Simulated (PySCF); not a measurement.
## Substituent effects on chemical shifts

Parent skeleton `[GaH3-:1][n+:2]1[cH:3][cH:4][cH:5][cH:6][cH:7]1`; one hydrogen on atom 5 is replaced by X. Hydrogens on one atom are averaged.

- GIAO PBE0/pcSseg-1 shieldings
- PBE0-D3(BJ)/def2-SVP geometry
- program: PySCF 2.14
- averaged over atoms made equivalent by symmetry, fast rotation or ring inversion, one computed conformer, in vacuum, non-relativistic

References, each an isolated molecule treated in the same way: ⁷¹Ga vs GaH4-; ¹⁵N vs NH3; ¹³C and ¹H vs TMS.

(1) Order these by the shift of C4/C6, most shielded first.
A. X = OCH3
B. X = BF2
C. X = vinyl
D. X = OCHO
E. X = SCH3

(2) Order these by the shift of C5, most shielded first.
A. X = BF2
B. X = SCH3
C. X = vinyl
D. X = OCHO
E. X = BCl2
F. X = OCH3

(3) Order these by the shift of N2, most shielded first.
A. X = BCl2
B. X = OCHO
C. X = OCH3
D. X = SCH3
E. X = BF2
F. X = vinyl

Results:

(1) A (113.8 ppm), D (120.0 ppm), C (125.9 ppm), B (136.9 ppm), E (138.6 ppm).

(2) A (139.6 ppm), E (145.9 ppm), C (150.8 ppm), B (161.1 ppm), D (164.7 ppm), F (171.7 ppm).

(3) C (275.8 ppm), B (294.0 ppm), F (296.9 ppm), D (301.4 ppm), E (316.3 ppm), A (318.3 ppm).

Experimental scales use liquid or dissolved standards, which lie at an offset from isolated NH3 (liquid NH3: subtract about 20 ppm). Unscaled 15N shifts of sp2 nitrogen come out 20 to 40 ppm too high even then.

Run times: 6 timed runs behind this (PBE0/pcSseg-1 NMR shielding; inputs of 17 to 19 atoms) took 45 s to 1.9 min of wall time each (median 69 s), on one thread of various Arm Neoverse processors. The hosts were shared, so the times are rough.
